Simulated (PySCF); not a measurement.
Ground-state electric properties of a mixed set of molecules.

All values: PBE0/pcSseg-1 (PySCF) at GFN2-xTB geometries, gas phase, one conformer each.

Task: Rank by HOMO–LUMO gap, lowest first.
A. `CN1C=CC(Cl)=N1`
B. `Cn1cnc(Cl)c1`
C. `O=C[C@@H](F)C[SiH2]F`
D. `Cc1pcpcc1C#N`
E. `O[SiH2][Si@H]([SiH3])O[SiH3]`

Result: D (5.04 eV), E (6.45 eV), C (6.60 eV), B (6.91 eV), A (7.23 eV).

Task: Rank by the highest IAO charge on any atom, lowest value first.
A. `O[SiH2][Si@H]([SiH3])O[SiH3]`
B. `O=C[C@@H](F)C[SiH2]F`
C. `Cc1pcpcc1C#N`
D. `CC([SiH2]OC=O)=C(F)F`
E. `CN1C=CC(Cl)=N1`

Result: E (+0.176 e), C (+0.431 e), A (+0.890 e), D (+0.992 e), B (+1.090 e).

Task: Rank by HOMO energy, highest first.
A. `Cn1cnc(Cl)c1`
B. `Cn1ccc(Cl)n1`
C. `O[SiH2][Si@H]([SiH3])O[SiH3]`
D. `O=C[C@@H](F)C[SiH2]F`

Result: A (-6.60 eV), B (-7.02 eV), C (-7.68 eV), D (-8.11 eV).

All values together:

```
                      SMILES     formula  μ (D)  HOMO (eV)  LUMO (eV)  lowest IAO charge (e)  highest IAO charge (e)  lowest Hirshfeld charge (e)  highest Hirshfeld charge (e)
        O=C[C@@H](F)C[SiH2]F   C3H6F2OSi   1.56      -8.11      -1.51             -0.583 (C)             +1.090 (Si)                   -0.207 (F)                   +0.414 (Si)
                Cn1cnc(Cl)c1    C4H5ClN2   5.47      -6.60       0.31             -0.329 (N)              +0.172 (H)                   -0.216 (N)                    +0.065 (H)
                Cc1pcpcc1C#N     C6H5NP2   2.60      -7.68      -2.65             -0.620 (C)              +0.431 (P)                   -0.206 (N)                    +0.128 (P)
O[SiH2][Si@H]([SiH3])O[SiH3]    H10O2Si4   1.35      -7.68      -1.23             -0.895 (O)             +0.890 (Si)                   -0.317 (O)                   +0.388 (Si)
                Cn1ccc(Cl)n1    C4H5ClN2   4.00      -7.02       0.21             -0.310 (C)              +0.176 (H)                   -0.160 (N)                    +0.065 (H)
        CC([SiH2]OC=O)=C(F)F  C4H6F2O2Si   1.58      -7.61      -0.42             -0.574 (O)             +0.992 (Si)                   -0.241 (O)                   +0.402 (Si)
```

Conformers: `[O:1]=[CH:2][C@@H:3]([F:4])[CH2:5][SiH2:6][F:7]` with O1–C2–C3–F4 -158°, C2–C3–C5–Si6 57°, C3–C5–Si6–F7 32°; `[OH:1][SiH2:2][Si@H:3]([SiH3:4])[O:5][SiH3:6]` with H–O1–Si2–Si3 180°, O1–Si2–Si3–Si4 -55°, Si2–Si3–O5–Si6 94°; `[CH3:1][C:2]([SiH2:3][O:4][CH:5]=[O:6])=[C:7]([F:8])[F:9]` with C1–C2–Si3–O4 17°, C2–Si3–O4–C5 -74°, Si3–O4–C5–O6 1°.

Cost: 6 timed runs behind this (PBE0/pcSseg-1 NMR shielding; inputs of 12 to 16 atoms) took 17 to 46 s of wall time each (median 20 s), on one thread of Arm Neoverse V1 or Arm Neoverse V2 (where recorded). Some hosts were shared with other jobs, which can slow a run.
